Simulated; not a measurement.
Isolated molecules relaxed with PBE0-D4/def2-TZVP; ΔE leaves out vibrations. CCSD(T)/CBS is the MP2 limit (def2-TZVPP, def2-QZVPP) plus CCSD(T) − MP2 in def2-TZVPP, frozen cores. DFT in def2-TZVPP. For Sc outer-core shells are correlated without core-valence functions, which leaves a few kJ/mol of doubt a bond. Scalar relativity is left out up to krypton. One conformer a species, not always the lowest.

Reaction (ligand exchange at the Si–O bond): `[NH2][Sc]([O][SiH3])[O][SiH3]` + `[SiH3]C1=CN1` → `[SiH3]C1=CN1[SiH3]` + `[NH2][Sc]([OH])[O][SiH3]`

(1) Is it downhill or uphill in electronic energy at CCSD(T)/CBS, and by how much? (An estimate is asked.)

(2) What do these levels give: ωB97X-V, ωB97M-V, r2SCAN, HF/def2-TZVPP, MP2/def2-TZVPP, CCSD/def2-TZVPP, CCSD(T)/def2-TZVPP, HF/def2-QZVPP, MP2/def2-QZVPP, SCS-MP2/def2-QZVPP, HF/CBS(def2), MP2/CBS(def2)? (Best estimate.)

Largest T1 diagnostic among the species: 0.015.

Results:

(1) Computed: Uphill: ΔE = +87.6 kJ/mol.

(2) The calculation gave: ωB97X-V 87.3, ωB97M-V 84.5, r2SCAN 84.7, HF/def2-TZVPP 106.3, MP2/def2-TZVPP 83.3, CCSD/def2-TZVPP 92.5, CCSD(T)/def2-TZVPP 88.2, HF/def2-QZVPP 107.5, MP2/def2-QZVPP 83.4, SCS-MP2/def2-QZVPP 89.1, HF/CBS(def2) 107.7, MP2/CBS(def2) 82.7 kJ/mol.

From PBE to PBE0 (25 % exact exchange), in def2-TZVPP and without D4, ΔE moves by +6.8 kJ/mol. In def2-TZVPP, CCSD(T) changes the Hartree–Fock value by −18.0 kJ/mol (the triples alone add −4.3 kJ/mol) and MP2 changes it by −22.9 kJ/mol.

Wall-clock times of runs on species here (9 to 14 atoms): PBE0-D4/def2-TZVPP single point (4 runs), 2.3 to 6.5 s each on 2 to 4 threads, plus one NVIDIA H100 GPU for 2 of the runs; PBE0-D4/def2-TZVP vibrational analysis (3 runs), 63 s to 2.5 min each on 2 threads, plus one NVIDIA H100 GPU for 2 of the runs. They ran on various AMD EPYC and Arm Neoverse processors. The hosts and some GPUs were shared, so the times are rough. The program was a development build.
